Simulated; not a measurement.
Reaction (formal hydrolysis of a C–F bond): `C[SiH2]NCF` + H₂O → `C[SiH2]NCO` + H–F

Computed with an electronic-structure code on PBE0-D4/def2-TZVP structures; ΔE is electronic, products minus reactants. CCSD(T)/CBS adds triple-zeta CCSD(T) − MP2 to the extrapolated MP2 energy (def2 sets, frozen cores). This one scheme is used for every species. DFT in def2-TZVPP. B3LYP here is the variant with VWN-RPA as its local correlation; programs differ in this. Each species was taken in one conformer, which may not be the lowest.

Problem. Is it downhill or uphill in electronic energy at CCSD(T)/CBS, and by how much? (An estimate is asked.)

Solution. The calculation gave: Uphill: ΔE = +10.2 kJ/mol.

Problem. What do these levels give: B3LYP-D4, ωB97M-V, PBE, PBE0, CCSD/def2-TZVPP, MP2/CBS(def2)? (Best estimate.)

Solution. The program gave: B3LYP-D4 16.3, ωB97M-V 15.2, PBE 15.0, PBE0 12.7, CCSD/def2-TZVPP 11.0, MP2/CBS(def2) 7.3 kJ/mol.

Largest T1 diagnostic among the species: 0.011.

In def2-TZVPP, CCSD(T) changes the Hartree–Fock value by −7.4 kJ/mol (the triples alone add −0.6 kJ/mol) and MP2 changes it by −10.3 kJ/mol.

Wall-clock times of runs on species here (2 to 14 atoms): B97M-V/def2-TZVPP single point (2 runs), 0.45 to 0.55 s each on 2 threads; CCSD(T)/def2-TZVPP single point (4 runs), 0.25 s to 4.9 min each on 2 to 4 threads. They ran on Arm Neoverse V1 or Intel Xeon Platinum 8559C (where recorded). Some hosts were shared with other jobs. The program was a development build.
